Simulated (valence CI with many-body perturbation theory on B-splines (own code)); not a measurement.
Bk⁶⁵⁺: magnetic and hyperfine properties of the levels

Computed by configuration interaction combined with many-body perturbation theory (CI+MBPT): four valence electrons over a frozen Dirac-Fock core [Ar] 3d10, a basis of 11 s, 11 p, 9 d, 7 f, 5 g, 2 h, 1 i functions for each j, with the one-electron correlation potential Σ1, the two-electron term Σ2, the three-electron term Σ3, Breit, model QED; selected CI, second order for the rest (own B-spline code, finite nucleus).

The last digits are not significant, and no measured levels were compared; by estimate large intervals hold to a few tenths of a per cent, small ones and those within an open d or f shell to about a per cent.

A/g_I is the dipole constant over the nuclear g factor μ/I (μ in nuclear magnetons, uniformly magnetised nucleus), B/Q the quadrupole constant per barn. Both hold the static response of the core; the bare values leave it out. Large factors of s and p1/2 electrons are usually good to 5 to 10 %; those of open d and f shells near neutrality can be off by tens of per cent, and small factors of p3/2, d and f electrons come from cancelling terms and can be off by a factor of two or in sign, in half-filled shells by more. B is blank for J = 1/2, where it vanishes, and for nearly pure S terms. Energies count from the lowest level. Levels with J = 0 are left out.

Levels are named by their leading jj configuration (3d3/2^4 stands for four electrons in 3d with j = 3/2), which in mixed levels can hold well under half, so a name can repeat and another be missing. Letters in brackets count levels of one name in rising energy.

```tsv
Level	E (Ry)	g	A/g_I (MHz)	A/g_I bare	B/Q (MHz/b)	B/Q bare
(4s^2 4p1/2 4p3/2) J=1	30.188	1.492	-475000	-466000	191000	186000
(4s^2 4p1/2 4p3/2) J=2	30.636	1.161	819000	798000	362000	354000
(4s 4p1/2^2 4p3/2) J=2	42.146	1.512	2000000	1940000	366000	358000
(4s 4p1/2^2 4p3/2) J=1	43.685	1.111	-1610000	-1570000	211000	206000
(4s^2 4p1/2 4d3/2) J=2	47.579	0.753	759000	742000	79000	78200
(4s^2 4p1/2 4d3/2) J=1	49.680	0.843	-636000	-617000	39000	38600
(4s^2 4p1/2 4d5/2) J=2	54.775	1.284	-394000	-382000	52500	51800
(4s^2 4p1/2 4d5/2) J=3	54.898	1.104	489000	478000	57000	56300
(4s 4p1/2^2 4d3/2) J=1	59.672	0.463	-1770000	-1720000	34900	34600
(4s 4p1/2^2 4d3/2) J=2	60.112	1.116	1920000	1870000	67300	66800
(4s^2 4p3/2^2) J=2	61.183	1.318	176000	170000	18600	18100
(4s 4p1/2^2 4d5/2) J=3	66.577	1.335	1260000	1230000	58000	57200
(4s 4p1/2^2 4d5/2) J=2	67.454	1.035	-1190000	-1150000	45500	45000
(4s 4p1/2 4p3/2^2) J=2 [a]	71.802	1.552	1230000	1200000	59300	57900
(4s 4p1/2 4p3/2^2) J=3	72.806	1.319	1800000	1760000	7060	7010
(4s^2 4p1/2 4f5/2) J=3	73.383	0.816	471000	462000	21500	19300
(4s^2 4p1/2 4f5/2) J=2	74.079	0.877	-441000	-428000	10200	8660
(4s 4p1/2 4p3/2^2) J=1 [a]	74.281	1.301	1970000	1920000	-265000	-259000
(4s 4p1/2 4p3/2^2) J=2 [b]	74.391	1.084	-6060	-7100	-30000	-29400
(4s 4p1/2 4p3/2^2) J=1 [b]	74.561	1.337	806000	784000	209000	204000
(4s^2 4p1/2 4f7/2) J=3	75.708	1.195	-313000	-303000	12100	9200
(4s^2 4p1/2 4f7/2) J=4	75.740	1.076	355000	347000	10500	7270
(4s^2 4p3/2 4d3/2) J=2	79.544	1.051	84300	82500	-11600	-11300
(4s^2 4p3/2 4d3/2) J=3	79.696	1.076	146000	143000	431000	422000
(4s^2 4p3/2 4d3/2) J=1	79.757	1.093	159000	155000	-179000	-175000
(4s^2 4p3/2 4d5/2) J=4	84.533	1.241	85900	84000	456000	446000
(4s^2 4p3/2 4d5/2) J=2	85.146	1.223	57300	57100	-249000	-243000
(4s 4p1/2^2 4f5/2) J=2	85.565	0.643	-1230000	-1190000	4000	2520
(4s 4p1/2^2 4f5/2) J=3	85.710	1.059	1230000	1200000	7670	5830
(4p1/2^2 4p3/2^2) J=2	86.244	1.305	223000	216000	23300	22700
(4s^2 4p3/2 4d5/2) J=3	86.382	1.209	103000	100000	-23400	-22400
(4s^2 4p3/2 4d5/2) J=1	86.757	1.070	-40300	-35200	59600	58400
(4s 4p1/2^2 4f7/2) J=4	87.643	1.251	949000	926000	448	-2600
(4s 4p1/2^2 4f7/2) J=3	88.047	1.010	-897000	-871000	220	-2460
```

Time and hardware: the calculation behind this took 2.9 min (wall time) on one thread of Arm Neoverse V2. The host was shared with other jobs.
